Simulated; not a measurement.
The numbers below are computed, except where a source is named.
Eu4+, 59 electrons, occupied as [Xe] 4f5. Level of theory: scalar-relativistic Kohn-Sham, PBEsol, spin-polarised, spherical densities, finite nucleus; open shells are filled with parallel spins first (spin-orbit coupling, left out, can overturn this in heavy ions); Fermi nuclear charge, rms radius 5.1115 fm (a radial shooting solver on a logarithmic mesh with Libxc functionals).

Local quantities along the radius. ELF = 1/(1 + alpha^2) is the electron localisation function; alpha = (tau - tau_W)/tau_unif compares the Pauli kinetic energy density with that of the uniform gas (summed over spins). tau is taken from the large components.

```
   r/bohr * ELF (the largest magnitude, 0.999, reaches the edge; | marks zero)
 0.002097 |                                                      *
 0.002753 |                                                      *
 0.003642 |                                                      *
 0.004819 |                                                      *
 0.006326 |                                                      *
  0.00837 |                                                      *
  0.01099 |                                                     *
  0.01454 |                                                  *
  0.01908 |                                          *
  0.02525 |                         *
  0.03314 |                 *
  0.04384 |                         *
  0.05755 |                                     *
  0.07614 |                                       *
  0.09995 |                          *
   0.1322 |                  *
    0.175 |                                 *
   0.2297 |                                        *
   0.3039 |                    *
   0.3989 |               *
   0.5278 |                                      *
   0.6927 |                                   *
   0.9166 |                 *
    1.203 |                         *
    1.592 |                                       *
    2.089 |                               *
    2.765 |       *
    3.629 *
    4.801 *
```

On this mesh the ELF has minima near r = 0.033, 0.13, 0.35, 1.1 bohr, which separate the shells, and maxima near 0.066 (0.74), 0.23 (0.74), 0.60 (0.73), 1.6 (0.72).

Run time: the calculation behind this needed 0.24 s (wall time) on one thread of Intel Xeon Platinum 8375C. The host was shared with other jobs.
